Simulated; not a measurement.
Isolated molecules relaxed with PBE0-D4/def2-TZVP; ΔE leaves out vibrations. CCSD(T)/CBS adds triple-zeta CCSD(T) − MP2 to the extrapolated MP2 energy (def2 sets, frozen cores). Functionals use def2-TZVPP. B3LYP here is the variant with VWN-RPA as its local correlation; programs differ in this. Elements past krypton have def2 core potentials. For I outer-core shells are correlated without core-valence functions, which leaves a few kJ/mol of doubt a bond. One conformer a species, not always the lowest. Close contacts that the SMILES don't draw, and that count in the energies: I···B 2.66 Å in `BB(C)I`.

`CB(F)I` + `BCS` → `BB(C)I` + `FCS`  (formal exchange of groups at a B–F bond)

```json
{"level": "PBE0-D4", "ΔE (kJ/mol)": "206.4", "difference from CCSD(T)/CBS": "-12.1"}
{"level": "B3LYP-D4", "ΔE (kJ/mol)": "213.3", "difference from CCSD(T)/CBS": "-5.2"}
{"level": "r2SCANh-D4", "ΔE (kJ/mol)": "211.6", "difference from CCSD(T)/CBS": "-6.9"}
{"level": "CAM-B3LYP-D4", "ΔE (kJ/mol)": "223.3", "difference from CCSD(T)/CBS": "4.8"}
{"level": "PBE-QIDH", "ΔE (kJ/mol)": "220.4", "difference from CCSD(T)/CBS": "1.9"}
{"level": "PBE", "ΔE (kJ/mol)": "194.8", "difference from CCSD(T)/CBS": "-23.7"}
{"level": "revPBE", "ΔE (kJ/mol)": "194.5", "difference from CCSD(T)/CBS": "-24.0"}
{"level": "B3LYP", "ΔE (kJ/mol)": "214.7", "difference from CCSD(T)/CBS": "-3.8"}
{"level": "RPA@PBE/def2-TZVPP", "ΔE (kJ/mol)": "213.3", "difference from CCSD(T)/CBS": "-5.2"}
{"level": "SCS-MP2/def2-QZVPP", "ΔE (kJ/mol)": "227.8", "difference from CCSD(T)/CBS": "9.3"}
{"level": "CCSD(T)/CBS", "ΔE (kJ/mol)": "218.5", "difference from CCSD(T)/CBS": "0"}
```

Largest T1 diagnostic among the species: 0.012.

From BLYP to BHLYP (50 % exact exchange), in def2-TZVPP and without D4, ΔE moves by +22.5 kJ/mol. Leaving LDA and LC-ωPBE aside and taking each functional with its dispersion term where it has one, the values, not all of them listed here, spread over 31.8 kJ/mol, from PBE-D4 to BHLYP-D4. At CCSD(T), def2-SVP lies +14.4 kJ/mol from the extrapolated value and def2-TZVPP +1.7 kJ/mol.

CCSD(T)/CBS has its own doubt, a few kJ/mol and more with outer-core shells, so smaller differences from it don't rank the levels.

Wall times of runs on species here (6 to 9 atoms): PBE-D4/def2-TZVPP single point (4 runs), 1.4 to 2.1 s each on 2 threads; PBE0-D4/def2-TZVPP single point (4 runs), 1.4 to 2.8 s each on 2 threads; CCSD(T)/def2-SVP single point (4 runs), 0.75 to 7 s each on 2 threads; r2SCANh-D4/def2-TZVPP single point (4 runs), 2.6 to 4.3 s each on 2 threads; CCSD(T)/def2-TZVPP single point (4 runs), 6 to 44 s each on 2 threads, plus one NVIDIA H100 GPU for one of the runs; PBE0-D4/def2-TZVP vibrational analysis (4 runs), 38 s to 2.4 min each on 2 threads. They ran on Arm Neoverse V1 or Intel Xeon 6975P-C (where recorded). Some hosts and some GPUs were shared with other jobs. The program was a development build.
